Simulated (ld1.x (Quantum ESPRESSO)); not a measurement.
Pseudopotential generation for Ni: ultrasoft, PW91, scalar-relativistic.

```
Element                 : Ni (Z = 28)
Generator               : ld1.x (Quantum ESPRESSO) 7.5
Type                    : ultrasoft
Functional              : PW91
Relativity              : scalar-relativistic
Frozen core             : [Ne]
Valence charge          : 18
Reference configuration : 3s2 3p6 3d8 4s1 4p0 (charge +1)
Partial waves           : 3s (bound): rcut 1.00, rcutus 1.15 bohr; 4s (bound): rcut 1.00, rcutus 1.15 bohr; 3p (bound): rcut 1.15, rcutus 1.45 bohr; 4p (bound, empty): rcut 1.15, rcutus 1.45 bohr; 3d (bound): rcut 1.40, rcutus 1.65 bohr; 3d channel at -0.75 Ry: rcut 1.40, rcutus 1.65 bohr
Local potential         : all-electron potential smoothed inside 0.85 bohr (lloc = -1)
Core correction         : none
Augmentation charge     : PSQ, inside the norm-conserving radii
```

All-electron outer shells of the reference configuration (PW91, scalar-relativistic, ld1.x):

```csv
shell,level (eV),outermost node (bohr),outermost maximum (bohr)
2p,-854.09,–,0.16
3s,-120.19,0.30,0.64
3p,-80.58,0.27,0.65
3d,-18.02,–,0.63
4s,-13.25,0.92,2.13
4p,-7.64,0.99,2.67
```

Problem. Does the generator finish with these settings?

Solution. Yes, a potential is produced and its reference levels are reproduced.

Problem. Is the overlap operator S = 1 + Σ q|β⟩⟨β| positive definite (Bessel basis up to 400 Ry)?

Solution. No: its lowest eigenvalue is -1.192, in the p channel, so the generalised eigenproblem breaks down once the basis is large enough.

Its largest configuration-test error is +11 meV (3s2 3p6 3d8 4s2 4p0). Test run stopped at test 4 of 7 (negative rho), 1 before it not solved. Not counted: 3s2 3p6 3d7 4s0 4p0 (solver errors, printed error -3262 eV).

The ghost test of this file was not conclusive. Its overlap operator is not positive definite in a basis up to 400 Ry (lowest eigenvalue p -1.19), so the file is unfit for use: the generalised eigenproblem breaks down once the basis is large enough, and its test numbers describe a broken file.

Timing: the run behind this took 2.6 s of wall time on one thread (processor not recorded).
